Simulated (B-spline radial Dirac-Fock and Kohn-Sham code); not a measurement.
Auger decay of the 2s hole in Db⁵⁺

System: the Db⁵⁺ ion, configuration 1s2 2s2 2p6 3s2 3p6 3d10 4s2 4p6 4d10 4f14 5s2 5p6 5d10 5f14 6s2 6p6 (predicted ground configuration).

Input of the calculation (task.json; shells as n, l, electrons):

```json
{"items": [{
  "Z": 105,
  "q": 5,
  "cfg": [[1, 0, 2], [2, 0, 2], [2, 1, 6], [3, 0, 2], [3, 1, 6], [3, 2, 10], [4, 0, 2], [4, 1, 6], [4, 2, 10], [4, 3, 14], [5, 0, 2], [5, 1, 6], [5, 2, 10], [5, 3, 14], [6, 0, 2], [6, 1, 6]],
  "A": 268,
  "rrms": 5.9599,
  "do": ["binding", "quiet", "decay"],
  "holes": ["K", "L1", "L2", "L3", "M1", "M2", "M3", "M4", "M5", "N1", "N2", "N3", "N4", "N5", "N6", "N7"]
}]}
```

Command: `python xray_run.py task.json out`

Level of theory: a relativistic independent-particle model: LDA orbitals of the hole state, radiative multipoles to third order, Auger rates from the Coulomb interaction with a continuum orbital, Dirac-Fock energies; a radial B-spline solver. Kinetic energies are configuration averages from the vacuum level; the two-hole energies are estimated from single-hole states.

```tsv
transition	kinetic energy (eV)	width (meV)	share (%)
L1-L2N6	149.2	194	1.4
L1-L2N7	174.6	258	1.9
L1-L3M2	265.1	375	2.7
L1-L3M3	2094.7	394	2.8
L1-L3M4	2781.2	3250	23.5
L1-L3M5	3124.6	3700	26.7
L1-L3N1	6005.0	252	1.8
L1-L3N4	7076.1	591	4.3
L1-L3N5	7167.0	665	4.8
L1-L3N6	7624.1	301	2.2
L1-L3N7	7649.6	346	2.5
L1-M1M2	15272.4	221	1.6
L1-M1M3	17078.4	268	1.9
L1-M1M4	17769.5	184	1.3
L1-M1M5	18100.0	200	1.4
L1-M4M5	21065.1	254	1.8
```

Coster-Kronig rates are the weakest part of this model and often come out 1.5 to 2.5 times too large. The listed channels hold 83 % of the non-radiative rate. Summed by principal shells, of 13.9 eV in all: LLM 55.7 %, LLN 20.3 %, LMM 10.5 %, LLO 5.8 %, LMN 4.9 %, LMO 1.2 %.
